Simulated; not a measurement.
The cluster Ti3C3. Total charge 0; singlet. Geometry PBE0-D4/def2-SVP; atoms count from 1.

Cartesian coordinates in Å:
```
Ti -0.2859 -1.0373 -1.3539
Ti -1.8271 -0.3087 0.2257
Ti 1.6522 0.1380 -0.4157
C 0.7106 0.8707 0.9812
C 0.0351 -0.4560 0.7261
C -0.2850 0.7934 -0.1634
```

The restricted singlet is unstable towards broken spin symmetry at other levels; at PBE0-D4/def2-TZVP this wasn't settled. No other spin state of charge 0 was run. The geometry of the singlet was relaxed on an unsound state (restricted singlet, unstable towards broken spin symmetry at other levels and untested here). Another isomer (quintet) lies 2.81 eV lower at PBE0-D4/def2-TZVP; other spin states weren't run for this one.

Q: Estimate the Mulliken populations from the PBE0/def2-TZVP orbitals of the program.

A: 
```tsv
atom	charge (e)	d electrons
Ti1	-0.05	2.89
Ti2	0.42	2.81
Ti3	0.48	2.70
C4	-0.27	–
C5	-0.29	–
C6	-0.30	–
```
Mulliken values and Mayer orders depend strongly on the basis.

Q: And the Mayer bond orders between bonded heavy atoms (over 0.3)?

A: Ti1–Ti2 1.78 (2.32 Å); Ti1–Ti3 1.39 (2.45 Å); Ti1–C5 0.44 (2.18 Å); Ti1–C6 0.44 (2.18 Å); Ti2–Ti3 0.34 (3.57 Å); Ti2–C5 0.99 (1.93 Å); Ti2–C6 0.99 (1.93 Å); Ti3–C4 1.38 (1.84 Å); Ti3–C5 0.66 (2.07 Å); Ti3–C6 0.67 (2.06 Å); C4–C5 0.80 (1.51 Å); C4–C6 0.80 (1.52 Å); C5–C6 0.57 (1.57 Å).
